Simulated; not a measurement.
Reaction (ligand exchange at the Si–C bond): `C[N]1[AlH][CH]1[SiH3]` + `N=C1C[SiH2]1` → `[SiH3]/N=C1\C[SiH2]1` + `C[N]1[CH2][AlH]1`

Gas-phase electronic energies from the program, PBE0-D4/def2-TZVP geometries. CBS: MP2 limit from def2 TZ/QZ plus the TZ coupled-cluster correction, frozen cores. Functionals use def2-TZVPP. One conformer a species, not always the lowest.

```csv
level,ΔE (eV)
ωB97X-V,-0.30
HF/CBS(def2),-0.41
```

What does CCSD(T)/CBS give? (An estimate is asked.)

The program gave: -0.29 eV. The listed levels differ from it by -0.01, -0.12 eV.

Largest T1 diagnostic among the species: 0.015.

In def2-TZVPP, CCSD(T) changes the Hartree–Fock value by +0.12 eV (the triples alone add +0.01 eV) and MP2 changes it by +0.08 eV.

CCSD(T)/CBS has its own doubt, a few kJ/mol and more with outer-core shells, so smaller differences from it don't rank the levels.

Wall times of runs on species here: PBE0-D4/def2-TZVP vibrational analysis (3 runs), 2.1 to 4.5 min each. They ran on 2 to 4 threads of Arm Neoverse V1 or Arm Neoverse V2 (where recorded). Some shared hosts; development build.
